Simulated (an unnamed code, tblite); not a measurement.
Cost and result up the ladder for fac-La(sacac)3 (C15H21LaO3S3) (43 atoms). Total charge 0; singlet. Geometry: PBE-D4/def2-SVP.

```xyz
43

La    0.013    0.118   -0.125
S    -2.241   -1.093    1.335
C    -3.707   -0.215    1.216
C    -4.826   -0.767    2.074
C    -4.001    0.920    0.437
C    -3.167    1.623   -0.467
C    -3.735    2.790   -1.242
O    -1.940    1.339   -0.697
H    -5.786   -0.239    1.907
H    -4.966   -1.849    1.875
H    -4.555   -0.683    3.147
H    -5.030    1.303    0.519
H    -4.787    3.011   -0.984
H    -3.664    2.575   -2.329
H    -3.115    3.691   -1.058
S     0.833   -2.695    0.187
C     1.135   -3.507   -1.291
C     1.426   -4.984   -1.133
C     1.155   -2.989   -2.599
C     0.950   -1.657   -3.036
C     1.081   -1.333   -4.507
O     0.662   -0.675   -2.267
H     1.711   -5.463   -2.091
H     2.236   -5.140   -0.393
H     0.533   -5.503   -0.727
H     1.389   -3.712   -3.396
H     1.310   -2.218   -5.128
H     1.881   -0.576   -4.644
H     0.141   -0.866   -4.866
S     0.988   -0.007    2.651
C     2.277    1.068    2.993
C     2.860    0.908    4.381
C     2.844    2.061    2.173
C     2.487    2.445    0.857
C     3.217    3.592    0.197
O     1.565    1.891    0.162
H     3.621    1.680    4.611
H     2.056    0.951    5.144
H     3.327   -0.093    4.480
H     3.664    2.642    2.623
H     4.010    4.026    0.834
H     2.488    4.386   -0.067
H     3.663    3.244   -0.757
```

The unnamed code on 2 threads of AMD EPYC 7R13 on a shared host and a share (18 GiB) of an NVIDIA H100 80GB HBM3; xTB runs through tblite. Times are rough, summed over both states, and most runs start from the orbitals of an earlier one. PBE0-D4/def2-TZVP serves as the yardstick here, not as an exact answer. The other state is a triplet.

In the def2 sets La takes a core potential; there is no spin–orbit coupling. The xTB rows come from tblite. Single mean-field runs in def2-TZVP are fitted with def2-universal-jkfit. HOMO above LUMO, or a gap near zero within one spin, warns that the state may not be the lowest or that an electron is smeared out.

xTB has no spin-polarisation term.

```
                            level  functions  wall time  vertical triplet (eV)  difference from PBE0-D4/def2-TZVP (eV)                                  remarks
                         GFN2-xTB        129          –                   1.46                                   -0.89                                        –
                         GFN1-xTB        150          –                   1.62                                   -0.73                                        –
                PBE0-D4/def2-TZVP        835       26 s                   2.35                                    0.00                                        –
r2SCAN-D4/def2-TZVP (with forces)        835       31 s                   2.30                                   -0.05                                        –
   PBE-D4/def2-TZVP (with forces)        835       33 s                   2.27                                   -0.08  gap within one spin near zero (triplet)
```
